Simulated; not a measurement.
Values are calculated unless marked as measured or tabulated.
Bh15+, configuration [Rn] 5f5.75 7p0.25 (fractional occupations, a model configuration). Code: a radial shooting solver on a logarithmic mesh with Libxc functionals. Model: scalar-relativistic Kohn-Sham, BLYP, spin-polarised, spherical densities, point nucleus; open shells are filled with parallel spins first (spin-orbit coupling, left out, can overturn this in heavy ions).

Local quantities along the radius. ELF = 1/(1 + alpha^2) is the electron localisation function; alpha = (tau - tau_W)/tau_unif compares the Pauli kinetic energy density with that of the uniform gas (summed over spins); -r V(r) is the screened charge that the Kohn-Sham potential of spin up presents (atomic units). tau is taken from the large components.

r (bohr),ELF,alpha,-r V(r)
0.001329,0.999,0.02285,105.9
0.001802,0.999,0.03095,105.5
0.002422,0.998,0.04422,105.0
0.003256,0.995,0.06822,104.3
0.004413,0.986,0.1177,103.4
0.005934,0.952,0.2240,102.3
0.007978,0.820,0.4692,100.8
0.01073,0.519,0.9631,98.93
0.01454,0.334,1.412,96.50
0.01954,0.455,1.095,93.58
0.02628,0.696,0.6609,90.01
0.03533,0.739,0.5940,85.65
0.04788,0.492,1.016,80.31
0.06437,0.364,1.322,74.25
0.08654,0.636,0.7570,67.47
0.1164,0.640,0.7497,59.98
0.1577,0.327,1.435,51.82
0.212,0.610,0.7997,43.91
0.285,0.659,0.7188,36.42
0.3863,0.311,1.489,29.77
0.5194,0.598,0.8196,24.57
0.6983,0.525,0.9515,20.48
0.9388,0.490,1.020,17.83
1.272,0.610,0.7997,16.38
1.711,0.106,2.909,15.74
2.3,0.030,5.734,15.56
3.092,0.009,10.79,15.28
4.191,0.000,183.1,15.15

On this mesh the ELF has minima near r = 0.015, 0.064, 0.16, 0.39, 0.81 bohr, which separate the shells, and maxima near 0.031 (0.75), 0.10 (0.70), 0.25 (0.71), 0.60 (0.62), 1.3 (0.61).

Run time: the calculation behind this took 0.51 s (wall time) on one thread (processor not recorded).
